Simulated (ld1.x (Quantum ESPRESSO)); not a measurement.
Ta: PAW pseudisation with LDA (PZ), scalar-relativistic reference atom.

```json
{
  "Element": "Ta (Z = 73)",
  "Generator": "ld1.x (Quantum ESPRESSO) 7.5",
  "Type": "PAW",
  "Functional": "LDA (PZ)",
  "Relativity": "scalar-relativistic",
  "Frozen core": "[Kr] 4d10 4f14",
  "Valence charge": "13",
  "Reference configuration": "5s2 5p6 5d3 6s2 6p0",
  "Partial waves": "5s (bound): rcut 1.75, rcutus 1.90 bohr; 6s (bound): rcut 1.75, rcutus 1.90 bohr; 5p (bound): rcut 1.70, rcutus 1.85 bohr; 6p (bound, empty): rcut 1.70, rcutus 1.85 bohr; 5d (bound): rcut 1.35, rcutus 1.70 bohr; 5d channel at 1 Ry: rcut 1.35, rcutus 1.70 bohr",
  "Local potential": "all-electron potential smoothed inside 1.50 bohr (lloc = -1)",
  "Core correction": "Bessel-smoothed model core, default radius (core density twice the valence density)",
  "Augmentation charge": "PSQ, radius 1.10 bohr"
}
```

All-electron outer shells of the reference configuration (LDA (PZ), scalar-relativistic, ld1.x):

```
shell  level (eV)  outermost node (bohr)  outermost maximum (bohr)
   4d     -222.00                   0.22                      0.46
   5s      -73.19                   0.54                      0.98
   5p      -39.56                   0.58                      1.13
   4f      -24.93                      –                      0.44
   6s       -5.62                   1.32                      2.74
   5d       -3.79                   0.65                      1.58
   6p       -1.48                   1.59                      3.89
```

**Question.** Is a potential produced?

**Answer.** No. ld1.x (Quantum ESPRESSO) 7.5 stopped with "new_paw_hamiltonian: negative rho": the spherical valence density built from the smooth waves and the augmentation charge turned negative at some radius.

The calculation behind this lasted 0.24 s of wall time on one thread (processor not recorded).
